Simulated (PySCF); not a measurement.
An unknown is described by computed data only.

Elements present: C, H and Se. Monoisotopic mass: 164.0104 u.

| Quantity | Value |
| --- | --- |
| Couplings | largest of the computed one-bond spin–spin couplings (means over like bonds): 13C–1H +186.9, 13C–1H +171.3, 13C–1H +167.9, 13C–1H +162.3, 13C–1H +133.3, 13C–1H +131.5 (×3), 13C–1H +130.9, 13C–1H +130.6 Hz [B3LYP/pcJ-1 (pcSseg-1 on Se), spin–dipole term left out] |
| UV, first state | lowest singlet excitation: 4.86 eV (255 nm, f = 0.003) [TDDFT B3LYP/def2-SVPD] |
| 13C NMR | chemical shifts (computed TMS as zero) by class: 36.1 (1 C), 27.4 (1 C), 20.5 (1 C), 18.1 (1 C), 16.9 (1 C), 13.4 (1 C) ppm [GIAO B3LYP/pcSseg-1] |
| Rotational structure | rotational constants A, B, C: 2.441, 0.971, 0.751 GHz [PBE0-D3(BJ)/def2-SVP] |
| Valence photoelectron | vertical ionisation energy: 8.53 eV [ΔSCF B3LYP/def2-SVPD] |
| XPS | C1s 290.3, C1s 290.4, C1s 290.5, C1s 290.6, C1s 290.6, C1s 290.9 eV [ΔSCF SCAN, pcX-2 on the ionised atom, pcseg-1 elsewhere, spin-free X2C] |
| Dipole | 1.47 D [B3LYP/def2-SVPD] |

Gas-phase values; electronic properties from PySCF, density fitting. Levels stand in brackets. The structure is a single PBE0-D3(BJ)/def2-SVP conformer in the gas phase; no vibrational or solvent corrections. The calculation (core ionisation apart) is non-relativistic and has no spin–orbit coupling, an omission that weighs most on selenium. Each NMR value is the plain mean over a class of atoms that symmetry, rotation or inversion makes alike.

**Question.** Which formula fits the mass and the elements?

**Answer.** C6H12Se (calculated 164.0104). No other formula that holds each of these elements comes within 0.0003 u with a fitting electron parity and a possible valence count.

**Question.** What is the compound? Reason from the data.

**Answer.** Numbering: `[CH3:1][CH2:2][CH2:3][C@@H:4]1[CH2:5][C@@H:6]1[SeH:7]`. 6 carbons fall into 6 classes; from least to most shielded: chain CH2 carbon [C3] (36.1 ppm), chain CH2 carbon [C2] (27.4 ppm), three-membered-ring carbon [C4] (20.5 ppm), ring sp3 carbon bound to selenium [C6] (18.1 ppm), methyl carbon [C1] (16.9 ppm), three-membered-ring carbon [C5] (13.4 ppm). The couplings run between: +186.9 Hz, sp3 carbon bound to selenium [C6] and its hydrogen; +171.3 Hz, three-membered-ring carbon [C5] and its hydrogen; +167.9 Hz, three-membered-ring carbon [C5] and its hydrogen; +162.3 Hz, three-membered-ring carbon [C4] and its hydrogen; +133.3 Hz, chain CH2 carbon [C3] and its hydrogen; +131.5 Hz, methyl carbon [C1] and its hydrogen (with 2 like pairs); +130.9 Hz, chain CH2 carbon [C3] and its hydrogen; +130.6 Hz, chain CH2 carbon [C2] and its hydrogen. The core levels belong to: C1s 290.3 eV, chain CH2 carbon [C3]; C1s 290.4 eV, chain CH2 carbon [C2]; C1s 290.5 eV, methyl carbon [C1]; C1s 290.6 eV, three-membered-ring carbon [C4]; C1s 290.6 eV, three-membered-ring carbon [C5]; C1s 290.9 eV, sp3 carbon bound to selenium [C6]. No core level of Se was computed. The first electron is taken from the HOMO, whose largest Löwdin shares are 0.71 on the selenium bonded to C and H, 0.10 on the sp3 carbon bound to selenium, 0.06 on the hydrogen on selenium and 0.05 on a three-membered-ring carbon. The optimised geometry has point group C1 and is an asymmetric top. Structure: `CCC[C@@H]1C[C@@H]1[SeH]`. Computed isomers that give other values at the same levels: `C=C([Se]C)C(C)C` (rotational constant A: 3.293 GHz; this holds for the one conformer computed); `C1CCC[Se]CC1` (13C chemical shifts (computed TMS as zero) by class: 36.0 (2 C), 33.3 (2 C), 32.1 (2 C) ppm); `[SeH]CC1CCCC1` (13C chemical shifts (computed TMS as zero) by class: 39.7 (1 C), 36.8 (1 C), 32.8 (2 C), 31.9 (2 C) ppm). The assignments are read from this structure; whether some other isomer fits the data as well wasn't checked. The mirror image fits equally. NMR values of atoms bound to Se lack the spin–orbit term that these neighbours bring.

The values belong to the conformer `[CH3:1][CH2:2][CH2:3][C@@H:4]1[CH2:5][C@@H:6]1[SeH:7]`: C1–C2–C3–C4 180°, C2–C3–C4–C5 158°, H–Se7–C6–C5 -149°.

Run times: 8 timed runs behind this (inputs of 19 atoms) took 32 s to 2.7 min of wall time each (median 75 s), on one thread of Arm Neoverse V1 or Intel Xeon Platinum 8259CL (where recorded). For example: B3LYP/pcSseg-1 NMR shielding (3 runs), 32 to 48 s each; PBE0-D3(BJ)/def2-SVP geometry optimisation (2 runs), 69 s to 2.7 min each; TDDFT B3LYP/def2-SVPD, 2 min. The times give a sense of scale, and aren't a controlled comparison. Some hosts were shared with other jobs, which can slow a run.
